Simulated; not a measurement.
All-electron atom: Pa LVI in [Kr]. Method: Dirac Kohn-Sham, PBE, spin-unpolarised, spherical densities, point nucleus; computed with a radial shooting solver on a logarithmic mesh with Libxc functionals.

Unscreened Slater integrals over Kohn-Sham orbitals (cm^-1). Large and small components are both included.

\begin{tabular}{lr}
integral & value \\ \hline
F0(4p3/2,4p3/2) & 623500 \\
F2(4p3/2,4p3/2) & 321200 \\
F0(4p3/2,4p1/2) & 647880 \\
G2(4p3/2,4p1/2) & 316480 \\
F0(4p3/2,4s1/2) & 642670 \\
G1(4p3/2,4s1/2) & 421890 \\
F0(4p3/2,3d5/2) & 790090 \\
F2(4p3/2,3d5/2) & 231070 \\
G1(4p3/2,3d5/2) & 73505 \\
G3(4p3/2,3d5/2) & 75055 \\
F0(4p1/2,4p1/2) & 677300 \\
F0(4p1/2,4s1/2) & 670680 \\
G1(4p1/2,4s1/2) & 442380 \\
F0(4p1/2,3d5/2) & 844420 \\
G3(4p1/2,3d5/2) & 85356 \\
F0(4s1/2,4s1/2) & 664940 \\
F0(4s1/2,3d5/2) & 828750 \\
G2(4s1/2,3d5/2) & 81354 \\
F0(3d5/2,3d5/2) & 1428700 \\
F2(3d5/2,3d5/2) & 734800 \\
F4(3d5/2,3d5/2) & 474400 \\
\end{tabular}

Time and hardware: the run behind this took 0.07 s (wall time) on one thread (processor not recorded).
